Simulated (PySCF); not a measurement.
Geometry (Å), X unknown:
```csv
atom,x,y,z
X1,0.08,0.01,0.00
N2,0.08,-0.01,2.32
C3,0.02,-0.01,3.47
C4,-0.05,-0.02,4.91
H5,0.45,0.88,5.31
H6,0.45,-0.92,5.31
H7,-1.10,-0.02,5.23
N8,0.06,0.03,-2.31
C9,0.00,0.02,-3.46
C10,-0.07,0.00,-4.91
H11,-0.70,-0.83,-5.24
H12,0.94,-0.12,-5.32
H13,-0.50,0.95,-5.26
Cl14,2.47,0.03,-0.01
Cl15,-2.30,0.00,0.01
Cl16,0.07,2.40,0.03
Cl17,0.09,-2.37,-0.02
```

Total charge 0, multiplicity 1, PBE0-D3(BJ)/def2-SVP geometry.

GIAO shieldings of the other atoms, PBE0, x2c-TZVPall-2c with free s on X and pcSseg-1 elsewhere, two-component X2C with screened spin–orbit coupling, gas phase (PySCF).

```
               atoms  spin-free (ppm)  with spin–orbit (ppm)
 Cl14/Cl15/Cl16/Cl17            612.8                  653.3
               N2/N8             10.2                   15.0
               C3/C9             68.0                   68.6
              C4/C10            183.2                  183.7
H5/H6/H7/H11/H12/H13            29.06                  29.07
```

The difference holds spin–orbit coupling and the nuclei's own spin-dependent field terms, which count from fluorine on.

What is X, and roughly what is its own shielding with spin–orbit coupling?

Results:

X is tin (Sn); σ = 4194 ppm at X1. The compound is SMILES CC#[N]->[Sn]([Cl])([Cl])([Cl])([Cl])<-[N]#CC, C$_{4}$H$_{6}$Cl$_{4}$N$_{2}$Sn.

Of two timed runs behind this (inputs of 17 atoms), the shorter took 5 min of wall time and the longer 17 min, on one thread of Arm Neoverse V2. The hosts were shared with other jobs, which can slow a run.
